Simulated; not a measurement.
The gradient vanishes at this geometry of [BFH]+.

```xyz
3

B     -0.0257    -0.0009    -0.0007
F      1.2369     0.0442     0.0314
H     -1.2113    -0.0433    -0.0307
```
Charge +1, spin multiplicity 1.

### Question
A frequency calculation with PBE/6-31G, unrestricted follows. What does it show?

### Answer
Minimum. Modes (cm⁻¹): 694, 694, 1454, 2819. No other multiplicity that converged ends lower. At this point <S²> = 0.00.
